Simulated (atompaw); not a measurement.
## Scattering properties, PAW (atompaw) potential for actinium (Ac)

```
Element                 : Ac (Z = 89)
Generator               : atompaw 4.2.0.5
Type                    : PAW
Functional              : PBE
Relativity              : scalar-relativistic
Frozen core             : [Xe] 4f14 5d10 6s2
Valence charge          : 9
Reference configuration : 5f0 6p6 6d1 7s0 7p0 (charge +2)
Partial waves           : 7s (bound, empty): rc 3.00 bohr; 7s channel at -0.4 Ry: rc 3.00 bohr; 6p (bound): rc 3.00 bohr; 7p (bound, empty): rc 3.00 bohr; 6d (bound): rc 3.00 bohr; 6d channel at -0.55 Ry: rc 3.00 bohr; 5f (bound, empty): rc 2.20 bohr; 5f channel at 0.45 Ry: rc 3.00 bohr
Local potential         : troulliermartins scheme with l = 4 at 0 Ry, radius 2.50 bohr
Core correction         : smooth core density matched at 2.50 bohr
Augmentation charge     : sinc compensation charge, radius 2.80 bohr; PAW radius 3.00 bohr; waves and projectors: custom polynom2 7 10 vanderbiltortho
```

The phase is arctan(r·u′/u) with u = r·R(r), unwrapped; energies in Ry, scanned from -4 to 5 Ry. A pole is an energy at which the radial function vanishes at the test radius. The pseudo phase is shifted by a multiple of π to meet the all-electron one at the reference energy, and phase errors are pseudo minus all-electron; the curves can meet again beyond the range given. Levels narrower than the energy grid can be missing from the lists of poles.

Problem. For each channel, where are the poles, and over which energies does the pseudopotential scatter like the atom?

Solution.

| channel | radius (bohr) | reference energy (Ry) | poles, all-electron | poles, pseudo | unbroken range about the reference energy with phases within 0.05 rad | phase error 1 Ry above the reference energy (rad) |
| --- | --- | --- | --- | --- | --- | --- |
| s | 3.01 | -1.02 | -3.79, 2.12 | 2.28 | -3.4 to 4.8 | +0.003 |
| p | 3.01 | -0.71 | -2.04, 3.91 | -2.04, 1.01 | below 0.2 | -0.106 |
| d | 3.01 | -0.98 | 0.22 | 0.22, 3.67 | below 1.9 | -0.000 |
| f | 3.01 | -0.89 | -0.67, 3.39 | -0.67, 2.14 | below 1.0 | -0.001 |

Note: ghost state, extra bound levels that the all-electron valence spectrum of the same l lacks: s at -81.8 eV. A true bound ghost makes a file unfit for plane-wave use.

Phases in the p channel:

| E (Ry) | all-electron | pseudo |
| --- | --- | --- |
| -4.00 | 1.323 | 1.321 |
| -3.76 | 1.300 | 1.298 |
| -3.52 | 1.266 | 1.264 |
| -3.28 | 1.212 | 1.209 |
| -3.04 | 1.107 | 1.104 |
| -2.80 | 0.807 | 0.802 |
| -2.56 | -0.536 | -0.539 |
| -2.32 | -1.358 | -1.358 |
| -2.08 | -1.551 | -1.551 |
| -1.84 | -1.637 | -1.637 |
| -1.60 | -1.691 | -1.692 |
| -1.36 | -1.734 | -1.734 |
| -1.12 | -1.774 | -1.774 |
| -0.88 | -1.815 | -1.815 |
| -0.64 | -1.863 | -1.863 |
| -0.40 | -1.924 | -1.925 |
| -0.16 | -2.008 | -2.014 |
| 0.08 | -2.136 | -2.163 |
| 0.32 | -2.354 | -2.481 |
| 0.56 | -2.754 | -3.320 |
| 0.80 | -3.365 | -4.288 |
| 1.04 | -3.884 | -4.754 |
| 1.28 | -4.177 | -5.182 |
| 1.52 | -4.340 | -6.018 |
| 1.76 | -4.439 | -6.935 |
| 2.00 | -4.506 | -7.314 |
| 2.24 | -4.554 | -7.484 |
| 2.48 | -4.591 | -7.580 |
| 2.72 | -4.620 | -7.642 |
| 2.96 | -4.644 | -7.686 |
| 3.20 | -4.664 | -7.720 |
| 3.44 | -4.682 | -7.747 |
| 3.68 | -4.698 | -7.769 |
| 3.92 | -4.713 | -7.788 |
| 4.16 | -4.727 | -7.804 |
| 4.40 | -4.740 | -7.819 |
| 4.64 | -4.753 | -7.832 |
| 4.88 | -4.767 | -7.844 |

Cost: the atompaw run behind this took 7.5 s (wall time) on one thread (processor not recorded).
